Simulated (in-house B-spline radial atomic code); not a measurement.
Ionisation energies along the 113-electron series, configuration [Rn] 5f14 6d10 7s2 7p1, as differences of self-consistent energies. Dirac energy differences include first-order Breit, QED and recoil terms. NIST's values go from ground level to ground level; the uncertainty of those that are theory runs from under 0.1 % in few-electron ions to several per cent in heavy many-electron ones. Computed with an all-electron radial atomic-structure program (B-spline basis): Dirac-Hartree-Fock, average of the configuration, finite nuclei.

For ions that NIST doesn't list, the configuration is carried over from the isoelectronic series.

```
 ion  configuration after  ionisation energy (eV)  IE/(q+1)² (eV)  Breit and QED recoil part (eV)
 Fl+   [Rn] 5f14 6d10 7s2                   12.98          3.2446                       -0.029395
Mc2+   [Rn] 5f14 6d10 7s2                   22.38          2.4862                       -0.044686
Lv3+   [Rn] 5f14 6d10 7s2                       ?               ?                               ?
Ts4+   [Rn] 5f14 6d10 7s2                       ?               ?                               ?
Og5+   [Rn] 5f14 6d10 7s2                   57.21          1.5893                        -0.10002
```

Problem. Fill in the row of Lv3+.

Solution. ionisation energy (eV): 32.95; IE/(q+1)² (eV): 2.0594; Breit and QED recoil part (eV): -0.061523.

Problem. Fill in the row of Ts4+.

Solution. ionisation energy (eV): 44.59; IE/(q+1)² (eV): 1.7835; Breit and QED recoil part (eV): -0.079957.

Timing: 10 timed runs behind this took 1.9 to 2.5 s of wall time each (median 2.1 s), on one thread (processor not recorded).
